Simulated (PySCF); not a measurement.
A spin–spin coupling run with PySCF 2.14.0 with density-fitted response routines (density fitting, non-relativistic, gas phase) on SMILES BNBCOC, C2H9B2NO:

```
$ OMP_NUM_THREADS=1 python probes_run.py task.json out

{"job": {"kind": "j", "xc": "B3LYP", "basis": "pcJ-1"}, "charge": 0, "multiplicity": 1}
B      3.020363     0.090054     0.306580
N      1.615282     0.013955     0.166051
B      0.856467     0.221674    -1.013789
C     -0.710166     0.114911    -0.928756
O     -1.114731    -0.208894     0.373742
C     -2.493836    -0.287415     0.545065
H      3.691345     0.343441    -0.665485
H      3.523421    -0.097461     1.390834
H      1.047976    -0.197960     0.986390
H      1.410100     0.479950    -2.056436
H     -1.154713     1.078778    -1.266451
H     -1.071986    -0.635455    -1.667300
H     -2.994072     0.677251     0.325779
H     -2.694612    -0.553562     1.592764
H     -2.948994    -1.059786    -0.106691
```

Hardware: 1 thread of an Arm Neoverse V1, shared host. The job also computes field gradients.

Problem. How large is the calculation?

Solution. 46 electrons, 252 basis functions and 902 auxiliary functions.

Problem. How long does it take, and how much memory does it need?

Solution. 70 s of wall time, with 13 SCF cycles; peak memory 1 GiB. Times on a shared host scatter by some tens of per cent.

Problem. And these other runs on the same molecule and hardware: GIAO shielding at HF/pcSseg-2; GIAO shielding at PBE0/pcSseg-1?

Solution. HF/pcSseg-2: 342 functions, 73 s; PBE0/pcSseg-1: 147 functions, 37 s.
